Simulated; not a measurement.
Task: These are the eigenvalues of the occupied orbitals of an atom or ion with whole-number occupations (Ry). All-electron calculation, non-relativistic Kohn-Sham, PBE, spin-polarised, spherical densities, point nucleus. Program: a radial shooting solver on a logarithmic mesh with Libxc functionals.

orbital  eigenvalue
1s up     -6418.397
1s down   -6418.392
2s up     -1098.463
2s down   -1098.448
2p up     -1060.074
2p down   -1060.060
3s up     -271.5884
3s down   -271.5801
3p up     -253.1159
3p down   -253.1069
3d up     -218.6293
3d down   -218.6173
4s up     -67.25640
4s down   -67.24221
4p up     -58.97322
4p down   -58.95778
4d up     -43.61432
4d down   -43.59634
4f up     -22.58331
4f down   -22.56348
5s up     -16.37742
5s down   -16.29694
5p up     -13.38506
5p down   -13.30204
5d up      -8.30255
5d down    -8.21037
6s up      -5.08116
6s down    -4.91804
6p up      -4.21188

Which element is it, and in what charge state? The configuration may be excited. Open shells, if any, are filled with parallel spins first.

Result: Z = 86, radon, charge +5: Rn5+ in [Xe] 4f14 5d9 6s2 6p2. The list shows which subshells hold electrons but not how many an open one holds; the 1s level, -3209.2 hartree, gives Z - s = 80.1 by -(Z - s)^2/2, which with screening narrows Z to a few neighbours, and the depths of the outer levels then fix element, charge and occupations together.

Run time: the run behind this took 0.3 s of wall time on one thread (processor not recorded).
